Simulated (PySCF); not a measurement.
Cartesian coordinates in Å; atom numbers follow the order of the lines, from 1:
```xyz
26

Ga    0.0136   -0.0108   -0.6011
P    -0.0037    0.0160    2.0338
H    -1.0766    0.6362    2.7276
H     1.0557    0.6410    2.7443
H    -0.0061   -1.2081    2.7537
C     2.0020   -0.0476   -0.8123
C     2.6961   -1.2357   -0.1550
H     2.4249    0.9020   -0.4405
H     2.2064   -0.0491   -1.8985
H     3.7857   -1.2518   -0.3320
H     2.5587   -1.2381    0.9414
H     2.2968   -2.1963   -0.5194
C    -0.9517    1.7228   -0.8471
C    -0.2627    2.9342   -0.2280
H    -1.9798    1.6222   -0.4570
H    -1.0709    1.8751   -1.9352
H    -0.8052    3.8788   -0.4076
H    -0.1623    2.8361    0.8680
H     0.7583    3.0691   -0.6209
C    -1.0101   -1.7142   -0.8200
C    -2.4070   -1.7074   -0.2076
H    -0.4157   -2.5538   -0.4192
H    -1.0797   -1.9038   -1.9070
H    -2.9632   -2.6435   -0.3897
H    -2.3755   -1.5716    0.8884
H    -3.0238   -0.8844   -0.6041
```

Geometry: PBE0-D3(BJ)/def2-SVP; GIAO shifts from PySCF, gas phase, non-relativistic, averaged over equivalent atoms.

At B3LYP/pcSseg-1 (pcSseg-2 on Ga) (279 basis functions):
```
                              atoms  δ (ppm)
                                Ga1    530.6
                                 P2   -209.8
                           H3/H4/H5     2.98
H10/H11/H12/H17/H18/H19/H24/H25/H26     1.09
              H8/H9/H15/H16/H22/H23     0.33
                         C7/C14/C21     15.6
                         C6/C13/C20      4.7
```

Chemical shifts δ = σref − σ; [Ga(H2O)6]3+ for 71Ga (1798.95 ppm); H3PO4 for 31P (297.42 ppm); 1H (31.38 ppm) and 13C (179.24 ppm) vs TMS, all at this level.

Problem. What do these become at PBE/pcSseg-1 (pcSseg-2 on Ga)?

Solution. 
```tsv
atoms	δ at PBE/pcSseg-1 (pcSseg-2 on Ga)	change
Ga1	519.4	-11.2
P2	-221.9	-12.1
H3/H4/H5	3.02	+0.04
H10/H11/H12/H17/H18/H19/H24/H25/H26	1.12	+0.03
H8/H9/H15/H16/H22/H23	0.47	+0.14
C7/C14/C21	15.8	+0.2
C6/C13/C20	5.9	+1.2
```

References, each an isolated molecule treated in the same way: [Ga(H2O)6]3+ for 71Ga (σ = 1747.17 ppm); 31P (σ = 295.64 ppm) vs H3PO4; 1H (σ = 31.20 ppm), 13C (σ = 180.03 ppm) vs TMS.

The largest change is at P2 (phosphorus bonded to Ga, 3 H). Cost: 279 basis functions, 100 s wall time (3.7 min CPU) on 2 threads of an Intel Xeon Platinum 8259CL, shared host.

Relativistic effects, spin–orbit coupling among them, are left out; they matter for Ga and for the light atoms bonded to it. Experimental scales use liquid or dissolved standards, which lie at an offset from isolated H3PO4.
